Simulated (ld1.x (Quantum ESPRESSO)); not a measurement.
**Transferability test, TM potential for arsenic (As)**

As (Z = 33), norm-conserving Troullier–Martins (Kleinman–Bylander form), made with ld1.x (Quantum ESPRESSO) 7.5 (LDA (PZ), scalar-relativistic). Core [Ne], reference 3s2 3p6 3d10 4s2 4p3. Waves: 3s (bound): rc 0.75 bohr; 3p (bound): rc 0.55 bohr; 3d (bound): rc 0.85 bohr. Local part: all-electron potential smoothed inside 0.85 bohr (lloc = -1). Core correction: a·sin(br)/r model core inside 0.55 bohr.

Occupied shells without a wave of their own: 4p, 4s. They enter only through the test configuration that unscreens the potential, and ld1.x also counts them in the model core charge.

Energies are relative to the spin-unpolarised reference configuration 3s2 3p6 3d10 4s2 4p3; without spin polarisation the order of configurations can differ from experiment. Spin-polarised rows fill each open shell by Hund’s rule, majority spin first.

ld1.x takes every shell without a wave as core, so the model core holds the 4p, 4s electrons as well and exchange and correlation see them twice. This cancels in the reference configuration, but the file is broken for other ones, and its errors say nothing about a proper core correction.

```csv
valence configuration,charge,ΔE all-electron (eV),error AE − PS (meV)
3s2 3p6 3d10 4s2 4p2,+1,9.325,-203
3s2 3p6 3d10 4s2 4p1,+2,27.488,-734
3s2 3p6 3d10 4s2 4p0,+3,55.528,-1685
3s2 3p6 3d10 4s1 4p0,+4,106.641,-2873
3s2 3p6 3d10 4s1 4p3,+1,19.487,-111
3s2 3p5 3d10 4s2 4p3,+1,144.161,-133
3s2 3p6 3d10 4s0 4p5,0,19.206,+91
3s2 3p6 3d10 4s2 4p3 (spin-polarised),0,-1.324,-428
3s2 3p6 3d10 4s2 4p2 (spin-polarised),+1,8.597,-460
```

Levels in the configuration 3s2 3p6 3d10 4s2 4p2:

```
level  all-electron (eV)  pseudo (eV)
   3s           -199.305     -199.513
   3p           -143.218     -143.428
   3d            -50.676      -50.882
   4s            -23.607      -23.862
   4p            -13.545      -13.899
```

Timing: the calculation behind this took 1.9 s (wall time) on one thread (processor not recorded).
